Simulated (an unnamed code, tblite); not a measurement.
Cost and result up the ladder for La(NMe2)3 (C6H18LaN3) (28 atoms). Total charge 0; singlet. Geometry: PBE-D4/def2-SVP.

Cartesian coordinates in Å:
```
La -0.6431 0.1725 -0.3857
N -0.6616 -2.1498 -0.2546
C -0.1593 -2.8766 -1.3989
C -1.0509 -3.0367 0.8167
H 0.7498 -3.4934 -1.1713
H 0.1337 -2.1803 -2.2216
H -0.9115 -3.5847 -1.8378
H -1.4257 -2.4645 1.6941
H -1.8640 -3.7505 0.5193
H -0.2041 -3.6730 1.1857
N -0.9082 1.2512 1.6576
C -1.6697 0.5562 2.6708
C -0.3911 2.5112 2.1397
H -1.0705 0.3062 3.5858
H -2.0644 -0.4148 2.2834
H -2.5601 1.1368 3.0313
H 0.1994 3.0299 1.3523
H -1.1992 3.2196 2.4622
H 0.2871 2.3946 3.0254
N 1.0681 1.0369 -1.7032
C 1.9553 0.3903 -2.6415
C 1.3721 2.4418 -1.5530
H 1.8969 0.8280 -3.6731
H 1.7190 -0.6927 -2.7348
H 3.0331 0.4593 -2.3398
H 0.6800 2.9275 -0.8233
H 2.4106 2.6347 -1.1754
H 1.2783 3.0202 -2.5102
```

The unnamed code on 2 threads of AMD EPYC 7R13 on a shared host and a share (18 GiB) of an NVIDIA H100 80GB HBM3; xTB runs through tblite. Times are rough, summed over both states, and most runs start from the orbitals of an earlier one. PBE0-D4/def2-TZVP serves as the yardstick here, not as an exact answer. The other state is a triplet.

In the def2 sets La takes a core potential; there is no spin–orbit coupling. The xTB rows come from tblite. Single mean-field runs in def2-TZVP are fitted with def2-universal-jkfit.

xTB has no spin-polarisation term.

```json
{"level": "GFN2-xTB", "functions": "63", "wall time": "-", "vertical triplet (eV)": "0.54", "difference from PBE0-D4/def2-TZVP (eV)": "-2.18"}
{"level": "GFN1-xTB", "functions": "81", "wall time": "-", "vertical triplet (eV)": "0.61", "difference from PBE0-D4/def2-TZVP (eV)": "-2.11"}
{"level": "PBE-D4/def2-TZVP (with forces)", "functions": "427", "wall time": "7.7 s", "vertical triplet (eV)": "2.24", "difference from PBE0-D4/def2-TZVP (eV)": "-0.48"}
{"level": "PBE0-D4/def2-TZVP", "functions": "427", "wall time": "9.1 s", "vertical triplet (eV)": "2.72", "difference from PBE0-D4/def2-TZVP (eV)": "0.00"}
{"level": "r2SCAN-D4/def2-TZVP (with forces)", "functions": "427", "wall time": "12 s", "vertical triplet (eV)": "2.32", "difference from PBE0-D4/def2-TZVP (eV)": "-0.40"}
```
